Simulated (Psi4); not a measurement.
Input for Psi4:
```
memory 2 GB

molecule mol {
-1 1
  O     0.054905    0.780938   -0.032516
  O     0.039871   -0.675866   -0.028069
  H    -0.758214   -0.840575    0.484680
}

set basis cc-pvtz
set reference rhf
set freeze_core true

energy('ccsd')
print_variables()
```

Q: Estimate the nuclear repulsion energy that CCSD/cc-pVTZ run with Psi4 1.11 returns for this input.

A: 29.8877 Eh

Q: Estimate the number of basis functions that CCSD/cc-pVTZ returns for this input.

A: 74

Q: What is the computed coupled-cluster correlation energy (without the perturbative part) (CCSD/cc-pVTZ)?

A: -0.4983 Eh

cc-pVTZ has no diffuse functions, which an anion such as hydroperoxide needs for accurate energies.
